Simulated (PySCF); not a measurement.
Caution: the restricted solution is unstable towards spin-unrestricted or complex orbitals, so a lower solution exists and this singlet may not be the ground state.  The multiplicity was assumed; other spin states weren't computed. The geometry has C4h symmetry (within 0.05 Å) and had no frequency check at the DFT level, so a distortion to lower symmetry isn't ruled out.

B3LYP has the VWN-RPA correlation part, as in Gaussian. Delta-SCF ions had no search for a lower state. 

**C8H12Cr2O8 with the pieces (SMILES) CC(=O)[O-] (charge 0, multiplicity 1)**

The numbers are results of B3LYP-D3(BJ)/def2-SVP // r2SCAN-D4/def2-SVP (PySCF), not measurements.

| Quantity | Result |
|---|---|
| HOMO | -5.75 eV |
| dipole moment | 0.00 D |
| LUMO | -2.46 eV |
| HOMO–LUMO gap | 3.29 eV |
| vertical ionisation energy (Delta-SCF) | 7.38 eV |
| total energy | -81696.14 eV |
| cost | roughly 80 core-minutes |

```xyz
30

Cr     0.0001    -0.0008     0.8643
Cr     0.0004     0.0005    -0.8642
O      1.9537    -0.0295    -1.1030
O      1.9533    -0.0312     1.1037
C      2.5845    -0.0341     0.0004
C      4.0820    -0.0094     0.0006
H      4.4174     1.0405    -0.0012
H      4.4724    -0.4897     0.9067
H      4.4725    -0.4926    -0.9039
O      0.0304     1.9540    -1.1018
O      0.0300     1.9522     1.1050
C      0.0337     2.5841     0.0021
C      0.0083     4.0816     0.0033
H     -1.0417     4.4166     0.0038
H      0.4900     4.4715     0.9089
H      0.4897     4.4730    -0.9017
O     -1.9528     0.0311    -1.1037
O     -1.9532     0.0293     1.1030
C     -2.5840     0.0341    -0.0004
C     -4.0815     0.0099    -0.0009
H     -4.4174    -1.0397    -0.0078
H     -4.4721     0.4864     0.9071
H     -4.4714     0.4974    -0.9034
O     -0.0297    -1.9525    -1.1049
O     -0.0301    -1.9543     1.1018
C     -0.0338    -2.5844    -0.0020
C     -0.0093    -4.0819    -0.0030
H      1.0405    -4.4175     0.0039
H     -0.4968    -4.4728     0.8991
H     -0.4854    -4.4718    -0.9115
```
Charge 0, spin multiplicity 1.
